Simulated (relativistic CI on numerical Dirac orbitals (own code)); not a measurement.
## One change at a time: Po⁵²⁺

Base calculation: Dirac-Coulomb-Breit CI, orbitals from a KLI potential per configuration, model QED (radiative potential, 1s self-energy scaled to tabulated hydrogen-like ionisation energies), unscaled Slater integrals.

Configuration list (outside the closed core [Ar] 3d10): 4s2 4p2, 4s 4p3, 4s2 4p 4d, 4p4, 4s2 4d2, 4s2 4p 4f, 4s 4p2 4d, 4s 4p2 4f, 4s2 4f2, 4p2 4d2, 4p3 4d, 4s2 4d 4f, 4s 4p 4d2, 4p2 4f2, 4p3 4f, 4s 4p 4d 4f. Levels of other configurations are missing.

Variants: (1) only the first 3 configurations. Shifts of the energy above 4s2 4p2 3P_0, in eV, for the lowest level and the first level of each name with at least 55 % of one term (blank where a level changes its place among those of its configuration and J or its character, or is not in the variant):

| Level | Base | Δ(1) |
| --- | --- | --- |
| 4s2 4p2 3P_0 | 0.000 | 0.000 |
| 4s2 4p2 3P_1 | 184.413 | +0.171 |
| 4s2 4p2 1D_2 | 189.671 | +0.537 |
| 4s2 4p 4d 3F°_2 | 373.609 | -0.551 |
| 4s2 4p2 3P_2 | 378.089 | +1.379 |
| 4s2 4p2 1S_0 | 389.393 | +2.009 |
| 4s 4p3 3D°_3 | 498.771 | -0.729 |
| 4s 4p3 3P°_0 | 505.728 | -0.610 |
| 4s 4p3 1D°_2 | 517.439 | +0.292 |
| 4s2 4p 4d 3P°_0 | 580.743 | +1.006 |
| 4s2 4p 4d 3F°_4 | 605.009 | +0.140 |
| 4s2 4p 4d 3D°_3 | 627.621 | +1.511 |
| 4s2 4p 4f 3G_3 | 629.782 |  |
| 4s2 4p 4d 1P°_1 | 631.015 | +1.269 |

At this charge energies of transitions that change n are usually good to better than 1 %, and those within a shell (Δn = 0) to a few per cent.

Ionisation energy from one configuration of each of the two ions, the ground ones as tabulated or assumed: base 3193.7 eV. The NIST ASD value (theoretical) is 3194 ± 4 eV.

LS names give the leading component of a level, which can be under half, so a name can repeat, a term be missing and a line seem to break the LS rules.

Cost: of two timed runs behind this, the shorter took 0.09 s of wall time and the longer 1.9 s, on one thread (processor not recorded).
